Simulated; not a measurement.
Reactions of `N=C([SeH])[SiH2]Cl`.

Program: an electronic-structure code. Geometries: PBE0-D4/def2-TZVP. ΔE: electronic, gas phase. CCSD(T)/CBS adds triple-zeta CCSD(T) − MP2 to the extrapolated MP2 energy (def2 sets, frozen cores). This one scheme is used for every species. Functionals use def2-TZVPP. For Se, Ti outer-core shells are correlated without core-valence functions, which leaves a few kJ/mol of doubt a bond. Scalar relativity is left out up to krypton. Each species was taken in one conformer, which may not be the lowest.

```json
{"reaction": "`N=C([SeH])[SiH2]Cl` + `BN` → `BN[SiH2]Cl` + `N=C[SeH]`", "CCSD(T)/CBS(def2) (eV)": "-0.48"}
{"reaction": "`N=C([SeH])[SiH2]Cl` + `N[Si](O)(O)F` → `O[Si](O)(F)N[SiH2]Cl` + `N=C[SeH]`", "CCSD(T)/CBS(def2) (eV)": "?"}
{"reaction": "`N=C([SeH])[SiH2]Cl` + `N=CO` → `O/C=N/[SiH2]Cl` + `N=C[SeH]`", "CCSD(T)/CBS(def2) (eV)": "-0.62"}
{"reaction": "`N=C([SeH])[SiH2]Cl` + `CCS` → `CCS[SiH2]Cl` + `N=C[SeH]`", "CCSD(T)/CBS(def2) (eV)": "-0.62"}
{"reaction": "`N=C([SeH])[SiH2]Cl` + `O[SiH](F)S` → `O[SiH](F)S[SiH2]Cl` + `N=C[SeH]`", "CCSD(T)/CBS(def2) (eV)": "-0.65"}
{"reaction": "`N=C([SeH])[SiH2]Cl` + `CO[SiH2]Cl` → `Cl[SiH2]O[SiH2]Cl` + `CC(=N)[SeH]`", "CCSD(T)/CBS(def2) (eV)": "-2.06"}
{"reaction": "`N=C([SeH])[SiH2]Cl` + `[NH2][Ti]([OH])([F])[F]` → `[OH][Ti]([F])([F])[SeH]` + `N=C(N)[SiH2]Cl`", "CCSD(T)/CBS(def2) (eV)": "-0.42"}
{"reaction": "`N=C([SeH])[SiH2]Cl` + `NBCN` → `NBC[SiH2]Cl` + `N=C(N)[SeH]`", "CCSD(T)/CBS(def2) (eV)": "?"}
{"reaction": "`N=C([SeH])[SiH2]Cl` + HCl → `N=C(Cl)[SeH]` + `[SiH3]Cl`", "CCSD(T)/CBS(def2) (eV)": "?"}
{"reaction": "`N=C([SeH])[SiH2]Cl` + `C=C(N)CN` → `C=C([SeH])CN` + `N=C(N)[SiH2]Cl`", "CCSD(T)/CBS(def2) (eV)": "-0.13"}
```

(1) Fill in the missing values. (Estimate.)

Largest T1 diagnostic: 0.024, for `[NH2][Ti]([OH])([F])[F]`.

Results:

(1) The calculation gave: `N=C([SeH])[SiH2]Cl` + `N[Si](O)(O)F` → `O[Si](O)(F)N[SiH2]Cl` + `N=C[SeH]`: -0.68 eV; `N=C([SeH])[SiH2]Cl` + `NBCN` → `NBC[SiH2]Cl` + `N=C(N)[SeH]`: -1.07 eV; `N=C([SeH])[SiH2]Cl` + HCl → `N=C(Cl)[SeH]` + `[SiH3]Cl`: +0.58 eV.

Wall times of runs on species here (2 to 13 atoms): PBE0-D4/def2-TZVPP single point (26 runs), 0.2 to 6 s each on 2 to 4 threads, plus one NVIDIA H100 GPU for 2 of the runs; PBE0-D4/def2-TZVP relaxation (26 runs), 0.65 to 66 s each on 2 to 4 threads, plus one NVIDIA H100 GPU for 3 of the runs; CCSD(T)/def2-TZVPP single point (26 runs), 0.25 s to 7.2 min each on 2 to 4 threads, plus one NVIDIA H100 GPU for 3 of the runs; PBE0-D4/def2-TZVP vibrational analysis (17 runs), 1.5 s to 2.8 min each on 2 to 4 threads. They ran on various AMD EPYC, Arm Neoverse and Intel Xeon processors (where recorded). Some hosts and some GPUs were shared, and the program was a development build.
